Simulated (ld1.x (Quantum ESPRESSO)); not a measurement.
# neodymium (Nd): TM pseudisation with PBE, scalar-relativistic reference atom.

The input file (ld1.x (Quantum ESPRESSO) 7.5):

```
&input
   title='Nd', zed=60., rel=1, dft='PBE', iswitch=3,
   config='[Xe] 4f4 5d0 6s1.5 6p0',
   nld=4, rlderiv=2.15, eminld=-11.0, emaxld=5.0, deld=0.04
 /
 &inputp
   pseudotype=2, tm=.true., lloc=1,
   nlcc=.true., new_core_ps=.true.,
   file_pseudopw='Nd.UPF', file_wfcaegen='ae.wfc', file_wfcncgen='nc.wfc', file_beta='beta', file_chi='chi'
 /
4
5S  1  0   2.00   0.00  1.95  1.95  0.0
4D  3  2  10.00   0.00  1.05  1.05  0.0
4F  4  3   4.00   0.00  1.55  1.55  0.0
5P  2  1   6.00   0.00  1.75  1.75  0.0
 &test
   configts(1)='4d10 4f4 5s2 5p6 5d0 6s1.5 6p0'
 /
```

Command:

```bash
ld1.x < Nd.in > Nd.out
```

The program printed (shortened: banner, matrices, multipoles, cross overlaps and the repeated all-electron block are left out):

```
Program LD1 v.7.5
     --------------------------- All-electron run ----------------------------

     Nd
     scalar relativistic calculation

     atomic number is 60.00
     dft =PBE   lsd =0 sic =0 latt =0  beta=0.20 tr2=1.0E-14
     Exchange-correlation= PBE
                           (   1   4   3   4   0   0   0)
     mesh =1257 r(mesh) = 100.04854 a.u. xmin = -7.00 dx = 0.01250
     1 Ry =  13.60569312 eV, c = 137.03599908

     n l     nl                  e(Ry)          e(Ha)          e(eV)
     1 0     1S 1( 2.00)     -3190.3260     -1595.1630    -43406.5959
     2 0     2S 1( 2.00)      -516.1844      -258.0922     -7023.0461
     2 1     2P 1( 6.00)      -461.4360      -230.7180     -6278.1563
     3 0     3S 1( 2.00)      -112.1483       -56.0741     -1525.8552
     3 1     3P 1( 6.00)       -94.8848       -47.4424     -1290.9740
     4 0     4S 1( 2.00)       -22.4666       -11.2333      -305.6743
     4 1     4P 1( 6.00)       -16.8138        -8.4069      -228.7639
     3 2     3D 1(10.00)       -70.9462       -35.4731      -965.2716
     5 0     5S 1( 2.00)        -3.1827        -1.5913       -43.3026
     5 1     5P 1( 6.00)        -1.8320        -0.9160       -24.9260
     4 2     4D 1(10.00)        -8.7811        -4.3905      -119.4728
     4 3     4F 1( 4.00)        -0.3349        -0.1674        -4.5563
     5 2     5D 1( 0.00)        -0.3303        -0.1652        -4.4945
     6 0     6S 1( 1.50)        -0.4245        -0.2123        -5.7761
     6 1     6P 1( 0.00)        -0.2320        -0.1160        -3.1561

     final scf error:  8.8E-15 reached in  29 iterations

     Etot =  -19247.806210 Ry,   -9623.903105 Ha, -261879.744587 eV

     Ekin =   20486.957562 Ry,   10243.478781 Ha,  278739.257608 eV
     Encl =  -46736.876146 Ry,  -23368.438073 Ha, -635887.594369 eV
     Eh   =    7446.241637 Ry,    3723.120819 Ha,  101311.278638 eV
     Exc  =    -444.129263 Ry,    -222.064632 Ha,   -6042.686464 eV

     normalization and overlap integrals

     s(1S/1S) =  1.000000  <r> =   0.0236  <r2> =    0.0008  r(max) =   0.0151
     s(2S/2S) =  1.000000  <r> =   0.1010  <r2> =    0.0120  r(max) =   0.0857
     s(2P/2P) =  1.000000  <r> =   0.0888  <r2> =    0.0096  r(max) =   0.0693
     s(3S/3S) =  1.000000  <r> =   0.2663  <r2> =    0.0810  r(max) =   0.2449
     s(3P/3P) =  1.000000  <r> =   0.2645  <r2> =    0.0811  r(max) =   0.2389
     s(4S/4S) =  1.000000  <r> =   0.6073  <r2> =    0.4161  r(max) =   0.5659
     s(4P/4P) =  1.000000  <r> =   0.6431  <r2> =    0.4703  r(max) =   0.5875
     s(3D/3D) =  1.000000  <r> =   0.2417  <r2> =    0.0688  r(max) =   0.1956
     s(5S/5S) =  1.000000  <r> =   1.4729  <r2> =    2.4406  r(max) =   1.3240
     s(5P/5P) =  1.000000  <r> =   1.7272  <r2> =    3.3904  r(max) =   1.5003
     s(4D/4D) =  1.000000  <r> =   0.7071  <r2> =    0.5803  r(max) =   0.6176
     s(4F/4F) =  1.000000  <r> =   1.1178  <r2> =    1.7689  r(max) =   0.6657
     s(5D/5D) =  1.000000  <r> =   3.0575  <r2> =   11.3374  r(max) =   2.2104
     s(6S/6S) =  1.000000  <r> =   4.2101  <r2> =   19.9814  r(max) =   3.6901
     s(6P/6P) =  1.000000  <r> =   5.5011  <r2> =   34.2040  r(max) =   4.7382

     ------------------------ End of All-electron run ------------------------

     --------------------- Generating NC pseudopotential ---------------------

      Generating local pot.: lloc=1, matching radius rcloc =   1.7500

      Computing core charge for nlcc:

       r > 0.42 : true rho core
      Core charge pseudized with two Bessel functions
      Integrated core pseudo-charge :  22.65

      Wfc   5S  rcut= 1.926  Using Troullier-Martins method

      Wfc   4D  rcut= 1.057  Using Troullier-Martins method

      Wfc   4F  rcut= 1.538  Using Troullier-Martins method

     ------------------- End of pseudopotential generation -------------------

     Computing logarithmic derivative in   2.14240

       Warning: n=3, l=2 expected 0 nodes, found 1
       Setting wfc to zero for this iteration
       (This warning will only be printed once per wavefunction)

       Warning: n=3, l=1 expected 1 nodes, found 0
       Setting wfc to zero for this iteration
       (This warning will only be printed once per wavefunction)

     Computing logarithmic derivative in   2.14240
     Computing the partial wave expansion
     R is outside the sphere for l=    0 j= 0.00
       no projector for channel:   1
     R is outside the sphere for l=    2 j= 0.00
     R is outside the sphere for l=    3 j= 0.00

     ---------------------- Testing the pseudopotential ----------------------

     Nd
     scalar relativistic calculation

     atomic number is 60.00   valence charge is 24.00
     dft =PBE   lsd =0 sic =0 latt =0  beta=0.20 tr2=1.0E-14
     mesh =1257 r(mesh) = 100.04854 xmin = -7.00 dx = 0.01250

     n l     nl             e AE (Ry)        e PS (Ry)    De AE-PS (Ry)
     3 2     4D   1(10.00)       -8.78109       -8.78115        0.00006
     4 3     4F   1( 4.00)       -0.33488       -0.33487       -0.00001
     1 0     5S   1( 2.00)       -3.18268       -3.18269        0.00001
     2 1     5P   1( 6.00)       -1.83202       -1.83204        0.00001
     4 2     5D   1( 0.00)       -0.33034       -0.23932       -0.09102  !
     2 0     6S   1( 1.50)       -0.42454       -0.43856        0.01403  !
     3 1     6P   1( 0.00)       -0.23197       -0.23197        0.00000

     eps = 5.5E-15  iter = 12

     Etot =  -19247.806210 Ry,   -9623.903105 Ha, -261879.744587 eV
     Etotps =  -615.754285 Ry,    -307.877142 Ha,   -8377.763837 eV

     Ekin =     318.090571 Ry,     159.045285 Ha,    4327.842693 eV
     Encl =    -835.471970 Ry,    -417.735985 Ha,  -11367.175230 eV
     Ehrt =     415.557198 Ry,     207.778599 Ha,    5653.943712 eV
     Ecxc =    -153.187424 Ry,     -76.593712 Ha,   -2084.221079 eV
     (Ecc =    -100.850844 Ry,     -50.425422 Ha,   -1372.145637 eV)
     Epseu=    -360.742660 Ry,    -180.371330 Ha,   -4908.153932 eV

     ---------------------- End of pseudopotential test ----------------------
```

ld1.x takes every shell without a wave as core, so the model core holds the 6s electrons as well and exchange and correlation see them twice. This cancels in the reference configuration, but the file is broken for other ones, and its errors say nothing about a proper core correction.

Generation and configuration tests took about 2.9 s on one core of a shared server CPU.
